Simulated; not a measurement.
Stepwise reaction of `C[Se][SiH2][Se]C` with water, as a gas-phase model of exchange steps in deposition or etching. ΔE in kJ/mol.

Program: an electronic-structure code. Geometries: PBE0-D4/def2-TZVP. ΔE: electronic, gas phase. CBS: MP2 limit from def2 TZ/QZ plus the TZ coupled-cluster correction, frozen cores. This one scheme is used for every species. DFT in def2-TZVPP. B3LYP here is the variant with VWN-RPA as its local correlation; programs differ in this. For Se outer-core shells are correlated without core-valence functions, which leaves a few kJ/mol of doubt a bond. Scalar relativity is left out up to krypton. Each species was taken in one conformer, which may not be the lowest.

| step | reaction | PBE-D4 | B3LYP-D4 | ωB97M-V | CCSD(T)/CBS |
| --- | --- | --- | --- | --- | --- |
| 1 | `C[Se][SiH2][Se]C` + H₂O → `C[Se][SiH2]O` + `C[SeH]` | -12.1 | -25.2 | -27.6 | -18.3 |

**Question.** Give the row of step 2, `C[Se][SiH2]O` + H₂O → `O[SiH2]O` + `C[SeH]`. (Estimate.)

**Answer.** The program gave:
| step | reaction | PBE-D4 | B3LYP-D4 | ωB97M-V | CCSD(T)/CBS |
| --- | --- | --- | --- | --- | --- |
| 2 | `C[Se][SiH2]O` + H₂O → `O[SiH2]O` + `C[SeH]` | -35.0 | -48.3 | -49.6 | -42.9 |

**Question.** By hand: ΔE of the 2 steps together at CCSD(T)/CBS.

**Answer.** (-18.3) + (-42.9) = -61.2 kJ/mol, or -30.6 kJ/mol a step.

In ΔE each step is lower than the one before. All are downhill at CCSD(T)/CBS. PBE-D4 differs from CCSD(T)/CBS by 6.2 to 7.9 kJ/mol a step. Isolated molecules leave out the surface, adducts and barriers. Largest T1 diagnostic: 0.011.

Wall times of runs on species here (3 to 13 atoms): PBE0-D4/def2-TZVPP single point (5 runs), 0.2 to 3.9 s each on 2 to 4 threads, plus one NVIDIA H100 GPU for one of the runs; PBE0-D4/def2-TZVP vibrational analysis (3 runs), 0.8 to 43 s each on 2 to 4 threads. They ran on various AMD EPYC and Arm Neoverse processors (where recorded). Some hosts and some GPUs were shared with other jobs. The program was a development build.
